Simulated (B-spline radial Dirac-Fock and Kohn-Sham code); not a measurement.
# Auger decay of the M5 hole in Lr⁶⁺

System: Lr⁶⁺, [Rn] 5f11.

The run's input, task.json:

```json
{"items": [{
  "Z": 103,
  "q": 6,
  "cfg": [[1, 0, 2], [2, 0, 2], [2, 1, 6], [3, 0, 2], [3, 1, 6], [3, 2, 10], [4, 0, 2], [4, 1, 6], [4, 2, 10], [4, 3, 14], [5, 0, 2], [5, 1, 6], [5, 2, 10], [5, 3, 11], [6, 0, 2], [6, 1, 6]],
  "A": 266,
  "rrms": 5.9465,
  "do": ["binding", "quiet", "decay"],
  "holes": ["K", "L1", "L2", "L3", "M1", "M2", "M3", "M4", "M5", "N1", "N2", "N3", "N4", "N5", "N6", "N7"]
}]}
```

Run with: `python xray_run.py task.json out`

The computed values come from a radial finite-basis atomic code: one-electron (LDA, Dirac) transition rates at Dirac-Fock energies. Kinetic energies are configuration averages from the vacuum level; the two-hole energies are estimated from single-hole states.

| transition | kinetic energy (eV) | width (meV) | share (%) |
| --- | --- | --- | --- |
| M5-N1N5 | 1433.0 | 140 | 3.0 |
| M5-N2N5 | 1643.5 | 139 | 3.0 |
| M5-N1N7 | – | 88.3 | 1.9 |
| M5-N3N5 | 2096.8 | 190 | 4.0 |
| M5-N2N7 | – | 64.7 | 1.4 |
| M5-N4N5 | 2423.1 | 278 | 5.9 |
| M5-N5N5 | 2502.4 | 302 | 6.4 |
| M5-N4N7 | – | 173 | 3.7 |
| M5-N5N6 | – | 273 | 5.8 |
| M5-N5N7 | – | 443 | 9.4 |
| M5-N5O2 | 3204.8 | 35.1 | 0.7 |
| M5-N5O3 | 3325.2 | 49.2 | 1.0 |
| M5-N6N7 | – | 808 | 17.2 |
| M5-N4O5 | 3401.8 | 39.7 | 0.8 |
| M5-N7N7 | – | 548 | 11.7 |
| M5-N5O4 | 3461.4 | 60.1 | 1.3 |
| M5-N5O5 | 3480.2 | 109 | 2.3 |
| M5-N5O7 | 3638.7 | 47.6 | 1.0 |
| M5-N6O5 | – | 36.4 | 0.8 |
| M5-N7O4 | – | 34.0 | 0.7 |
| M5-N7O5 | – | 73.8 | 1.6 |
| M5-N6O7 | – | 66.2 | 1.4 |
| M5-N7O6 | – | 82.9 | 1.8 |
| M5-N7O7 | – | 102 | 2.2 |

A dash stands for an energy that rests on an unreliable hole state.

The listed channels hold 89 % of the non-radiative rate. Summed by principal shells, of 4.70 eV in all: MNN 76.8 %, MNO 20.8 %, MOO 1.4 %, MNP 0.8 %.
